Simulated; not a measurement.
Series AlEt2X: r2SCAN-D4/def2-TZVP single points on relaxed structures, gas phase. Binding counts from free atoms in the multiplicity of their measured ground term, without zero-point energy. A dash marks a value that wasn't run or was left out as unsound. The structures are stationary points that may keep the symmetry of their start. Remarks come from the PBE and PBE0 runs and from stability tests at other levels; not every state was tested. HOMO above LUMO (over both spins in singlets and doublets, within one spin in higher multiplets; at PBE or PBE0), or a gap under 0.15 eV within one spin, warns that the state may not be the lowest or that an electron is smeared out.

```
               species  atoms    state          geometry  HOMO (eV)  LUMO (eV)  gap (eV)  vertical triplet (eV)  binding per atom (eV)  point group (within 0.1 Å)                                                                            remarks
     AlEt2Me (C5H13Al)     19  singlet  PBE0-D4/def2-SVP      -5.89      -1.03      4.86                   4.31                   3.90                           –  gap within one spin near zero at PBE or PBE0 (triplet), HOMO above LUMO (triplet)
AlEt2(OiPr) (C7H17AlO)     26  singlet   PBE-D4/def2-SVP      -5.89      -0.49      5.39                   4.78                   4.06                           –                                                                                  –
  AlEt2(iBu) (C8H19Al)     28  singlet   PBE-D4/def2-SVP      -5.86      -1.11      4.75                      –                   4.01                           –  gap within one spin near zero at PBE or PBE0 (triplet), HOMO above LUMO (triplet)
```

**Question.** Estimate the rows for AlEt2(SiH3) (C4H13AlSi) (singlet, PBE-D4/def2-SVP geometry).

**Answer.** 
```
                species  atoms    state         geometry  HOMO (eV)  LUMO (eV)  gap (eV)  vertical triplet (eV)  binding per atom (eV)  point group (within 0.1 Å)
AlEt2(SiH3) (C4H13AlSi)     19  singlet  PBE-D4/def2-SVP      -6.13      -1.97      4.16                   3.40                   3.69                           –
```

The gap (eV) runs from 4.16 (AlEt2(SiH3)) to 5.39 (AlEt2(OiPr)). The vertical triplet (eV) runs from 3.40 (AlEt2(SiH3)) to 4.78 (AlEt2(OiPr)).

Wall time of the runs, where recorded: PBE0-D4/def2-TZVP single point (4 runs, 19 to 28 atoms), 3.3 to 16 s each; r2SCAN-D4/def2-TZVP single point (7 runs, 19 to 28 atoms), 3.4 to 14 s each; PBE0-D4/def2-SVP relaxation (19 atoms), 16 s; PBE-D4/def2-SVP relaxation (3 runs, 19 to 28 atoms), 39 to 74 s each. They ran on one NVIDIA H100 GPU, with 2 threads of AMD EPYC 7R13. Launch command of the longest: `dft run in.yaml --threads 2 --pin off --events-out ev --progress --plain --max-ram 32768MiB --backend cuda --devices 0, --max-vram 18GiB`. This isn't a like-for-like benchmark. The hosts and some GPUs were shared with other jobs. The program was a development build.
